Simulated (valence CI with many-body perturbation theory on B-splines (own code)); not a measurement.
# Forbidden lines of Og⁷⁶⁺

Level of theory: configuration interaction combined with many-body perturbation theory (CI+MBPT): six valence electrons over a frozen Dirac-Fock core [Kr], radial functions for each j: 7 s, 7 p, 8 d, 6 f, 4 g, 1 h, with the one-electron correlation potential Σ1 (screened to all orders), the two-electron term Σ2, the three-electron term Σ3, Breit, model QED; selected single and double excitations, second order for the rest, scaled by the run's own slope (own B-spline code, finite nucleus).

No measured spectrum was set against this ion. As an estimate, large intervals hold to a few tenths of a per cent, small ones and those within an open d or f shell to about a per cent. Among the levels kept, up to 480 cm⁻¹ of a level comes from second order outside the variational space, and about a tenth of that is noise between levels of different J, which matters for small intervals. The list stops below the first excitations out of the core. Only levels of the ground parity were solved; by the run's estimate the other parity begins above the list, which can be wrong where configurations are misplaced. The start configuration was taken from a lighter ion of the sequence.

Lines 1 to 26 of 26 in falling wavelength, among levels below 278.52 eV, chosen from the decays that carry over 1 % of a level's rate. Wavelengths and rates use the calculated energies. Electric multipoles are in the length gauge with retardation, E1 and E2 with the static RPA response of the core. M1 uses the relativistic operator with retardation. S is in atomic units (e²a₀⁴ for E2 and M2, e²a₀⁶ for E3), for M1 in squared Bohr magnetons. Weak lines are less certain than strong ones. Lines between different terms over intervals too small for the method are left out, as are lines whose strength nearly cancels. The highest levels of a list are the least certain.

Levels are named by their leading jj configuration (3d3/2^4 stands for four electrons in 3d with j = 3/2), which in mixed levels can hold well under half, so a name can repeat and another be missing. Letters in brackets count levels of one name in rising energy.

```csv
λ vac (Å),Upper,Lower,Type,A (s⁻¹),S (a.u.)
2034,(4d3/2^4 4d5/2^2) J=2,(4d3/2^4 4d5/2^2) J=4,E2,2.06e-02,3.19e-03
847.9,(4d3/2^3 4d5/2^3) J=0,(4d3/2^3 4d5/2^3) J=1 [a],M1,1.91e+04,4.32e-01
796.7,(4d3/2^4 4d5/2^2) J=0,(4d3/2^4 4d5/2^2) J=2,E2,8.82e+00,2.53e-03
69.46,(4d3/2^3 4d5/2^3) J=1 [a],(4d3/2^4 4d5/2^2) J=0,M1,1.65e+07,6.13e-01
65.16,(4d3/2^3 4d5/2^3) J=3 [a],(4d3/2^4 4d5/2^2) J=2,M1,2.67e+07,1.92e+00
63.89,(4d3/2^3 4d5/2^3) J=1 [a],(4d3/2^4 4d5/2^2) J=2,M1,9.61e+07,2.79e+00
63.14,(4d3/2^3 4d5/2^3) J=3 [a],(4d3/2^4 4d5/2^2) J=4,M1,6.86e+07,4.48e+00
63.12,(4d3/2^3 4d5/2^3) J=4 [a],(4d3/2^4 4d5/2^2) J=4,M1,8.19e+07,6.87e+00
62.52,(4d3/2^3 4d5/2^3) J=1 [b],(4d3/2^4 4d5/2^2) J=0,M1,3.85e+07,1.05e+00
62.05,(4d3/2^3 4d5/2^3) J=2 [b],(4d3/2^4 4d5/2^2) J=0,E2,1.01e+05,4.13e-04
61.41,(4d3/2^3 4d5/2^3) J=2 [a],(4d3/2^4 4d5/2^2) J=2,M1,5.00e+07,2.15e+00
61.20,(4d3/2^3 4d5/2^3) J=5,(4d3/2^4 4d5/2^2) J=4,M1,1.76e+07,1.65e+00
61.20,(4d3/2^3 4d5/2^3) J=5,(4d3/2^4 4d5/2^2) J=4,E2,2.03e+05,1.71e-03
61.11,(4d3/2^3 4d5/2^3) J=6,(4d3/2^4 4d5/2^2) J=4,E2,2.96e+04,2.93e-04
61.01,(4d3/2^3 4d5/2^3) J=3 [b],(4d3/2^4 4d5/2^2) J=2,M1,8.16e+06,4.81e-01
59.41,(4d3/2^3 4d5/2^3) J=0,(4d3/2^4 4d5/2^2) J=2,E2,7.08e+05,4.68e-04
59.24,(4d3/2^3 4d5/2^3) J=3 [b],(4d3/2^4 4d5/2^2) J=4,M1,1.88e+07,1.01e+00
59.24,(4d3/2^3 4d5/2^3) J=3 [b],(4d3/2^4 4d5/2^2) J=4,E2,2.95e+05,1.34e-03
57.97,(4d3/2^3 4d5/2^3) J=1 [b],(4d3/2^4 4d5/2^2) J=2,M1,1.98e+06,4.29e-02
57.91,(4d3/2^3 4d5/2^3) J=4 [b],(4d3/2^4 4d5/2^2) J=2,E2,3.55e+04,1.86e-04
57.75,(4d3/2^3 4d5/2^3) J=3 [c],(4d3/2^4 4d5/2^2) J=2,M1,9.68e+06,4.84e-01
57.57,(4d3/2^3 4d5/2^3) J=2 [b],(4d3/2^4 4d5/2^2) J=2,M1,5.00e+06,1.77e-01
56.30,(4d3/2^3 4d5/2^3) J=4 [b],(4d3/2^4 4d5/2^2) J=4,M1,8.59e+05,5.11e-02
56.30,(4d3/2^3 4d5/2^3) J=4 [b],(4d3/2^4 4d5/2^2) J=4,E2,1.46e+05,6.65e-04
56.15,(4d3/2^3 4d5/2^3) J=3 [c],(4d3/2^4 4d5/2^2) J=4,M1,7.24e+06,3.33e-01
55.99,(4d3/2^3 4d5/2^3) J=2 [b],(4d3/2^4 4d5/2^2) J=4,E2,3.09e+05,7.60e-04
```

Run time: the calculation behind this took 11 min of wall time on one thread of Intel Xeon at 2.3 GHz. The host was shared with other jobs.
